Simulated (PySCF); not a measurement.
Computed with B3LYP-D3(BJ)/def2-TZVP // PBE0-D4/def2-SVP (PySCF). Isolated molecules, 0 K electronic values unless said otherwise. One relaxed conformer stands for a flexible species; it need not be the lowest. B3LYP has the VWN-RPA correlation part, as in Gaussian. Delta-SCF ions had no search for a lower state. 

Reference species (SMILES): `C[CH2][Sn]([O]C)([O]C)[O]C` (neutral, multiplicity 1).

```json
{
 "vertical ionisation energy (Delta-SCF)": "9.00 eV",
 "S1 oscillator strength": "0.006"
}
```

Changed species: `C[O][Sn]([O]C)([O]C)[O]C` (0 of 4 OCH3 replaced by C2H5; the reference has 1 of 4 OCH3 replaced by C2H5).

### Question
What does the change do to the vertical ionisation energy (Delta-SCF) and S1 oscillator strength?

### Answer
the vertical ionisation energy (Delta-SCF) rises by 0.47 eV, to 9.47 eV; the S1 oscillator strength hardly moves.
